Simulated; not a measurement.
PBE against PBE0 for trisilylamine (SMILES [SiH3]N([SiH3])[SiH3]), multiplicity 1. Each level is taken at its own relaxed geometries (where no basis is named, def2-TZVP; DFT functionals carry a dispersion term only where D3 is named).

The structure compared is the lowest at PBE0 among those that both levels reach and that pass the checks made (modes over 15 cm⁻¹, clear bonding, no singlet with degenerate open orbitals and, where defined, T1 under 0.022 for singlets or 0.03 for open shells and <S²> within 0.1 of the pure value). Its geometry at PBE0:

```xyz
13

Si     0.3144     1.6520     0.4325
N      0.0003    -0.0001    -0.0007
Si    -1.5716    -0.4627    -0.5756
Si     1.2574    -1.1895     0.1430
H     -0.9412     2.4157     0.2013
H      0.7057     1.7757     1.8616
H      1.4014     2.2353    -0.3976
H     -1.9328     0.2673    -1.8196
H     -1.5264    -1.9223    -0.8601
H     -2.6237    -0.1952     0.4405
H      0.8815    -2.2674     1.0958
H      1.5648    -1.8175    -1.1692
H      2.4703    -0.4916     0.6484
```
Charge 0, spin multiplicity 1.

| quantity | PBE | PBE0 | PBE − PBE0 |
|---|---|---|---|
| C3v saddle (mode on H atoms) above the C3h minimum (kcal/mol) | 0.7 | 1.0 | -0.2 |
| mean N–Si bond (Å) | 1.751 | 1.737 | +0.014 |
| mean Si–H bond (Å) | 1.497 | 1.487 | +0.009 |
| highest mode (cm⁻¹) | 2166 | 2229 | -63 |
| harmonic zero-point energy (kcal/mol) | 49.81 | 51.46 | -1.65 |

Energy differences are electronic, without zero-point terms. The ab initio and DFT runs are restricted. Only some starts were tried; other isomers or loose complexes may lie lower. Modes are matched by rank, not by symmetry. 

PBE0 is itself an approximate functional, so these are differences between two approximations. Differences are taken before rounding.
Bonds are judged by distance (1.2 times the sum of covalent radii, 1.32 for bridging hydrogen, 1.5 where pieces are held stiffly; atoms across a flat four-ring of two O, N, S or halogen bridges, and doubly bridged s-block atoms, are not joined).
